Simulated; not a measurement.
```yaml
crystal:
  periodic: [false, false, false]
  atoms:
    - {symbol: C, position_ang: [1.958073, 0.505504, 0.661960]}
    - {symbol: N, position_ang: [0.611378, 0.207871, 0.276276]}
    - {symbol: C, position_ang: [0.210127, -1.097427, -0.186030]}
    - {symbol: C, position_ang: [-1.313727, -0.986022, -0.275557]}
    - {symbol: C, position_ang: [-1.556647, 0.502008, -0.495851]}
    - {symbol: C, position_ang: [-0.326870, 1.175124, 0.082742]}
    - {symbol: O, position_ang: [-0.181446, 2.356010, 0.311923]}
    - {symbol: H, position_ang: [2.259519, -0.094291, 1.525869]}
    - {symbol: H, position_ang: [2.005120, 1.562572, 0.922438]}
    - {symbol: H, position_ang: [2.659942, 0.308851, -0.156783]}
    - {symbol: H, position_ang: [0.663296, -1.322973, -1.162441]}
    - {symbol: H, position_ang: [0.534325, -1.874860, 0.512165]}
    - {symbol: H, position_ang: [-1.756596, -1.299593, 0.672273]}
    - {symbol: H, position_ang: [-1.726671, -1.618806, -1.060981]}
    - {symbol: H, position_ang: [-2.459715, 0.889499, -0.025883]}
    - {symbol: H, position_ang: [-1.602807, 0.763835, -1.557819]}
basis:
  gaussian: {orbitals: def2-SVPD}
hamiltonian: {xc: {name: B97}}
output: {forces: true}
```

```sh
$ dft run in.yaml --threads 2 --pin off --events-out ev --progress --plain --max-ram 22528MiB --backend cpu
```

Shortened log:

```
Functional definition: B97
1781 factors; their error is unknown
mean field evaluation 1: about -8851.0286 eV, gradient 6.6e1 eV
mean field evaluation 2: about -8842.1119 eV, gradient 9.4e1 eV
mean field evaluation 4: about -8860.5939 eV, gradient 6.0e0 eV
mean field evaluation 8: about -8860.6700 eV, gradient 1.7e-1 eV
mean field evaluation 16: about -8860.6011 eV, gradient 3.1e-4 eV
mean field -8860.60111677 eV, -325.6210851102 hartree, gradient 2.7e-5 eV, S^2 0.000000; 0 other end points of the search recorded, 0 dependent functions left out
reference -8860.60114890 eV, -325.6210862910 hartree; 27, 27 occupied and 188, 188 virtual orbitals, 1781 factors
Total energy: -8860.60114890 eV, -325.6210862910 hartree
Atom 0 at     1.958073     0.505504     0.661960 Å, force     0.093561     0.025050     0.052179 eV/Å
Atom 1 at     0.611378     0.207871     0.276276 Å, force     0.209325    -0.068276     0.077887 eV/Å
Atom 2 at     0.210127    -1.097427    -0.186030 Å, force     0.046279    -0.165104     0.003380 eV/Å
Atom 3 at    -1.313727    -0.986022    -0.275557 Å, force    -0.116112    -0.143216    -0.033889 eV/Å
Atom 4 at    -1.556647     0.502008    -0.495851 Å, force    -0.176438     0.038572    -0.062516 eV/Å
Atom 5 at    -0.326870     1.175124     0.082742 Å, force    -0.157294    -0.157969    -0.052921 eV/Å
Atom 6 at    -0.181446     2.356010     0.311923 Å, force     0.068976     0.785625     0.138413 eV/Å
Atom 7 at     2.259519    -0.094291     1.525869 Å, force     0.095705    -0.159124     0.223820 eV/Å
Atom 8 at     2.005120     1.562572     0.922438 Å, force     0.059494     0.268320     0.080482 eV/Å
Atom 9 at     2.659942     0.308851    -0.156783 Å, force     0.192435    -0.057794    -0.209328 eV/Å
Atom 10 at     0.663296    -1.322973    -1.162441 Å, force     0.130973    -0.072278    -0.249853 eV/Å
Atom 11 at     0.534325    -1.874860     0.512165 Å, force     0.103050    -0.212094     0.164947 eV/Å
Atom 12 at    -1.756596    -1.299593     0.672273 Å, force    -0.133282    -0.097547     0.246357 eV/Å
Atom 13 at    -1.726671    -1.618806    -1.060981 Å, force    -0.126181    -0.180185    -0.207002 eV/Å
Atom 14 at    -2.459715     0.889499    -0.025883 Å, force    -0.254968     0.113803     0.117739 eV/Å
Atom 15 at    -1.602807     0.763835    -1.557819 Å, force    -0.035523     0.082217    -0.289694 eV/Å
Dipole moment:     0.069682    -0.833272    -0.134971 e Å
```

Hardware: 2 threads of an AMD EPYC 7R13 on a shared host. Wall time 12 s, peak host memory 0.79 GiB.
